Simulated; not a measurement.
The numbers below are computed, except where a source is named.
Species: Be+. Configuration: 1s1 2s1 3d1 (not the ground configuration).

Code: a radial shooting solver on a logarithmic mesh with Libxc functionals. Model: scalar-relativistic Kohn-Sham, BLYP, spin-polarised, spherical densities, finite nucleus; open shells are filled with parallel spins first; Fermi nuclear charge, rms radius 2.519 fm.

Energy parts (hartree):
total: -9.53592
kinetic: 9.53972
electron-nucleus: -20.21607
Hartree: 2.80888
exchange-correlation: -1.66844

Orbitals (lengths in bohr, moments of r in powers of bohr; r(max) is where P^2 peaks):
1s up: occ. 1; eigenvalue (hartree) -6.14154; r(max) 0.2493
2s up: occ. 1; eigenvalue (hartree) -0.87420; r(max) 1.495
3d up: occ. 1; eigenvalue (hartree) -0.16522; r(max) 3.881

The highest occupied level is 3d up at -4.496 eV. The electron density at the nucleus is 22.29 e/bohr^3 (large components only). The spin density at the nucleus is 22.29 e/bohr^3 (1s 20.61, 2s 1.68). The density falls to 0.001 e/bohr^3 at r = 4.28 bohr. Spin moment in Bohr magnetons: 3. Summed over all electrons, <r^2> = 29.01 bohr^2, which gives a Langevin (diamagnetic) susceptibility term of -23 x 10^-6 cm^3/mol.

Timing: the calculation behind this took 0.19 s of wall time on one thread (processor not recorded).
